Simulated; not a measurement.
The numbers below are computed, except where a source is named.
The bismuth ion Bi3+, configuration [Hg].

Level of theory: Dirac Kohn-Sham, LDA (Slater exchange, Perdew-Zunger correlation), spin-unpolarised, spherical densities, finite nucleus; Fermi nuclear charge, rms radius 5.5211 fm (a radial shooting solver on a logarithmic mesh with Libxc functionals).

Energy parts (hartree):
part                       energy
total                 -21561.6103
kinetic                25176.9521
electron-nucleus      -54565.0654
Hartree                 8212.6062
exchange-correlation    -386.1032

Orbitals (lengths in bohr, moments of r in powers of bohr; r(max) is where P^2 peaks; r(90%) holds 90 % of the orbital's charge):
orbital  occ.  eigenvalue (hartree)    r(max)  r(90%)  small-component weight
1s1/2       2             -3322.494  0.009669  0.0290                1.00e-01
2s1/2       2             -597.3935   0.05646   0.103                2.32e-02
2p1/2       2             -574.4758   0.04119  0.0903                2.33e-02
2p3/2       4             -489.3285   0.04903   0.102                2.05e-02
3s1/2       2             -144.9631    0.1589   0.252                7.82e-03
3p1/2       2             -134.5122    0.1478   0.244                7.78e-03
3p3/2       4             -115.4521    0.1637   0.267                6.94e-03
3d3/2       4             -98.14886    0.1268   0.240                6.83e-03
3d5/2       6             -94.10395    0.1312   0.247                6.61e-03
4s1/2       2             -34.03934    0.3566   0.541                2.71e-03
4p1/2       2             -29.48303    0.3537   0.549                2.62e-03
4p3/2       4             -24.77619    0.3858   0.598                2.29e-03
4d3/2       4             -17.32036    0.3763   0.620                2.09e-03
4d5/2       6             -16.44150    0.3860   0.636                2.01e-03
5s1/2       2              -6.81952    0.7710    1.18                7.51e-04
4f5/2       6              -6.75407    0.3393   0.693                1.65e-03
4f7/2       8              -6.55208    0.3438   0.703                1.62e-03
5p1/2       2              -5.23078    0.8058    1.27                6.63e-04
5p3/2       4              -4.31472    0.8825    1.40                5.58e-04
5d3/2       4              -2.08931     1.015    1.79                3.70e-04
5d5/2       6              -1.97630     1.046    1.85                3.48e-04
6s1/2       2              -1.48574     1.813    2.87                1.40e-04
6p1/2       0              -1.11585     2.054    3.31                1.06e-04
6p3/2       0              -0.99734     2.262    3.61                9.05e-05
7s1/2       0              -0.56959     4.040    5.95                4.17e-05

The highest occupied level is 6s1/2 at -40.429 eV. Summed over all electrons, <r^2> = 41.14 bohr^2, which gives a Langevin (diamagnetic) susceptibility term of -32.6 x 10^-6 cm^3/mol. The electron density at the nucleus is 2.957e+06 e/bohr^3.

Run time: the calculation behind this took 0.21 s of wall time on one thread (processor not recorded).
